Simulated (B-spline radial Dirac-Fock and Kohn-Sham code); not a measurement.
# Form factor and incoherent scattering function of Co³⁺

System: Co³⁺, configuration [Ar] 3d6, inside a Watson sphere of charge -3 and radius 2.2 Å (a model of the Madelung potential; inside it an electron's potential energy is raised by 19.6 eV).

Input file task.json (cfg lists n, l and occupation; rrms is the nuclear radius in fm):

```json
{"items": [{
  "Z": 27,
  "q": 3,
  "cfg": [[1, 0, 2], [2, 0, 2], [2, 1, 6], [3, 0, 2], [3, 1, 6], [3, 2, 6]],
  "A": 59,
  "rrms": 3.7875,
  "watson": [-3, 2.2],
  "do": ["scatter"],
  "s": [0.0, 0.03, 0.04, 0.05, 0.06, 0.08, 0.1, 0.12, 0.15, 0.19, 0.24, 0.31, 0.39, 0.49, 0.62, 0.78, 0.98, 1.24, 1.57, 1.98, 2.49, 3.15, 3.97],
  "pz": [0, 0.1, 0.14, 0.21, 0.3, 0.43, 0.63, 0.9, 1.3, 1.9, 2.7, 3.9, 5.6, 8.2, 12.0, 17.0, 24.0, 35.0, 51.0, 74.0, 110.0],
  "hv_scatter": [2000, 5000, 10000, 17479.3, 50000, 100000, 200000, 1000000]
}]}
```

Launch: `python xray_run.py task.json out`

Level of theory: Dirac-Fock orbitals of the configuration average with a finite nucleus; a radial atomic solver. f₀ is the Fourier transform of the spherical electron density, S the Waller-Hartree incoherent function, and s = sin θ/λ. The electron scattering factor follows from the Mott-Bethe formula f_e = 0.023934 Å⁻¹·(Z − f₀)/s².

```
s (Å⁻¹)      f₀       S  f_e (Å)
      0  24.000   0.000        –
   0.03  23.914   0.091   82.054
   0.04  23.848   0.162   47.144
   0.05  23.764   0.251   30.981
   0.06  23.662   0.359   22.195
   0.08  23.405   0.626   13.445
    0.1  23.082   0.955    9.376
   0.12  22.700   1.337    7.147
   0.15  22.029   1.989    5.288
   0.19  20.985   2.956    3.988
   0.24  19.525   4.231    3.106
   0.31  17.370   5.993    2.398
   0.39  15.003   7.846    1.888
   0.49  12.461   9.872    1.449
   0.62  10.012  12.047    1.058
   0.78   8.131  14.096    0.742
   0.98   6.835  15.905    0.503
   1.24   5.813  17.527    0.330
   1.57   4.713  19.028    0.216
   1.98   3.480  20.371    0.144
   2.49   2.384  21.433    0.095
   3.15   1.645  22.206    0.061
   3.97   1.267  22.762    0.039
```

f₀ starts at the number of electrons, 24, and has fallen to half at s ≈ 0.51 Å⁻¹. The sum of ⟨r²⟩ over the electrons is 12.94 bohr². For an ion f_e diverges as s goes to zero, because of the net charge.

Values without a named source are computed, but for edge energies of neutral atoms, which are taken from tables.
